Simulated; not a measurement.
The numbers below are computed, except where a source is named.
Question: The mean radii <r> (bohr) of the occupied orbitals of an atom or ion are listed with their occupations. Level of theory: Dirac Kohn-Sham, PBE, spin-unpolarised, spherical densities, finite nucleus; Fermi nuclear charge, rms radius of each element as measured or else 0.836 A^(1/3) + 0.57 fm (a radial shooting solver on a logarithmic mesh with Libxc functionals).

orbital  occ.      <r>
1s1/2       2  0.01070
2s1/2       2  0.04394
2p1/2       2  0.03454
2p3/2       4  0.04705
3s1/2       2   0.1157
3p1/2       2   0.1074
3p3/2       4   0.1297
3d3/2       4   0.1108
3d5/2       6   0.1171
4s1/2       2   0.2487
4p1/2       2   0.2446
4p3/2       4   0.2859
4d3/2       4   0.2780
4d5/2       6   0.2894
4f5/2       6   0.2696
4f7/2       8   0.2749
5s1/2       2   0.4974
5p1/2       2   0.5080
5p3/2       4   0.5919
5d3/2       4   0.6345
5d5/2       6   0.6612
6s1/2       2    1.057
6p1/2       2    1.150
6p3/2       4    1.411
5f5/2       6   0.8228
5f7/2       8   0.8454
6d3/2       4    2.069
6d5/2       2    2.243

Name the element and its charge. Open shells, if any, fill j = l - 1/2 first.

Answer: Z = 107, bohrium, charge +1: Bh+ in [Rn] 5f14 6d6. The 1s radius gives Z: for a bare nucleus <r> = (2 gamma + 1)/(2Z) with gamma = sqrt(1 - (Z/c)^2), 0.01051 bohr for Z = 107, and screening makes it slightly larger (0.01070 here). The occupations add up to 106, and the charge is Z minus that.

Time and hardware: the run behind this took 0.28 s on one thread (processor not recorded).
